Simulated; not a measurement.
Starting geometry of a relaxation: [Li(OH)]+ (intended: bonds Li1–O2, O2–H3), bond Li1-O2 stretched by 0.9 A.

```xyz
3

Li    -1.2426    -1.0613    -1.0316
O      0.3138     0.2744     0.2611
H      0.9287     0.7869     0.7706
```
Charge +1, spin multiplicity 2.

Q: Where does a relaxation with frozen-core CCSD(T)/def2-TZVP, unrestricted take it?

A: After 12 energy evaluations the energy has fallen by 6.16 kcal/mol and the intended bonds are there. Against the start: Newly counted as bonds: Li1–O2 (2.42 → 1.90 Å). The end point (Cs): minimum.

Final geometry:
```xyz
3

Li    -0.9762    -0.9133    -0.8168
O      0.1151     0.3387     0.1149
H      0.8610     0.5746     0.7020
```

At the end point <S²> of the reference = 0.76. Frozen core orbitals: 1, fewer than the noble-gas cores hold. Bonds are judged by distance (1.2 times the sum of covalent radii, 1.32 for bridging hydrogen, 1.5 where pieces are held stiffly; atoms across a flat four-ring of two O, N, S or halogen bridges, and doubly bridged s-block atoms, are not joined).
